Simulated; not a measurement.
The fermium ion Fm3+, configuration [Rn] 5f11. All-electron calculation, scalar-relativistic Kohn-Sham, r2SCAN, spin-polarised, spherical densities, finite nucleus; open shells are filled with parallel spins first (spin-orbit coupling, left out, can overturn this in heavy ions); meta-GGA in the generalised Kohn-Sham scheme; Fermi nuclear charge, rms radius 5.89 fm (estimated from 0.836 A^(1/3) + 0.57 fm). Program: a radial shooting solver on a logarithmic mesh with Libxc functionals.

Radial electron density D(r) = 4 pi r^2 rho(r):

| r (bohr) | D(r) (e/bohr) | spin D(r) |
|---|---|---|
| 0.002147 | 78.45 | -0.0000358 |
| 0.002887 | 101.1 | -0.0000462 |
| 0.003851 | 123.1 | -0.0000583 |
| 0.005177 | 141.1 | -0.0000756 |
| 0.006905 | 148.9 | -0.000107 |
| 0.009284 | 144.2 | -0.000177 |
| 0.01238 | 132.9 | -0.000327 |
| 0.01665 | 130.4 | -0.000626 |
| 0.0222 | 151.7 | -0.00110 |
| 0.02985 | 188.6 | -0.00170 |
| 0.03982 | 200.7 | -0.00175 |
| 0.05353 | 173.1 | 0.00367 |
| 0.0714 | 161.8 | 0.0372 |
| 0.09599 | 193.0 | 0.170 |
| 0.128 | 179.5 | 0.478 |
| 0.1721 | 128.7 | 0.879 |
| 0.2296 | 142.5 | 0.884 |
| 0.3062 | 129.4 | 0.257 |
| 0.4117 | 66.30 | 0.0876 |
| 0.5491 | 52.00 | 1.60 |
| 0.7382 | 43.92 | 3.36 |
| 0.9846 | 26.27 | 3.14 |
| 1.324 | 15.10 | 1.66 |
| 1.766 | 6.845 | 0.506 |
| 2.374 | 1.656 | 0.0721 |
| 3.166 | 0.1897 | 0.00411 |
| 4.257 | 0.007648 | -0.00000119 |

D(r) has 5 maxima, at r = 0.00719, 0.0373, 0.106, 0.255, 0.562 bohr, and minima at 0.0150, 0.0659, 0.184, 0.532 bohr, inside which lie 1.81, 10.69, 30.17, 63.92 electrons.

Timing: the run behind this took 0.42 s of wall time on one thread (processor not recorded).
